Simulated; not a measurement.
A structure relaxed at r2SCAN-D4/def2-SVP, charge 0, doublet:

```xyz
25

C     2.344    1.505    1.411
C     0.656    0.688    2.973
C    -0.641   -0.704   -2.972
C    -2.353   -1.486   -1.418
Cl   -1.983    0.830    0.754
Cl    1.982   -0.830   -0.739
Cl   -0.250   -1.866    1.284
Cl    0.237    1.860   -1.285
N     0.927    1.152    1.602
N    -0.929   -1.153   -1.600
V    -0.002   -0.001    0.002
H     0.371    2.000    1.445
H     2.487    1.898    0.397
H     2.959    0.602    1.525
H     2.655    2.258    2.155
H     0.988    1.444    3.707
H    -0.419    0.501    3.088
H     1.196   -0.252    3.149
H    -0.386   -2.006   -1.430
H     0.436   -0.528   -3.078
H    -1.170    0.239   -3.162
H    -0.972   -1.464   -3.702
H    -2.668   -2.238   -2.162
H    -2.508   -1.873   -0.403
H    -2.954   -0.576   -1.541
```

(1) Give its formula, name or SMILES and point group.

(2) Summarise the bond lengths by kind (pairs closer than 1.2 times the sum of covalent radii, bridged metal pairs left out).

## Answers

(1) trans-V(NHMe2)2Cl4 (C4H14Cl4N2V). Point group C2h (tolerance 0.1 Å).

(2) 4 × Cl–V 2.27 to 2.28 Å; 4 × C–N 1.47 Å; 2 × N–V 2.18 Å; 12 × C–H 1.10 Å; 2 × H–N 1.03 Å. The metal has 6 neighbours: Cl 2.28 Å, Cl 2.27 Å, Cl 2.28 Å, Cl 2.27 Å, N 2.18 Å, N 2.18 Å.

Timing: the r2SCAN-D4/def2-SVP relaxation behind this (25 atoms in its input) took 27 s on one NVIDIA H100 GPU, with 2 threads of AMD EPYC 7R13. The command was `dft run in.yaml --threads 2 --pin off --events-out ev --progress --plain --max-ram 22528MiB --backend cuda --devices 0, --max-vram 18GiB`. The host and GPU were shared with other jobs. The program was a development build.
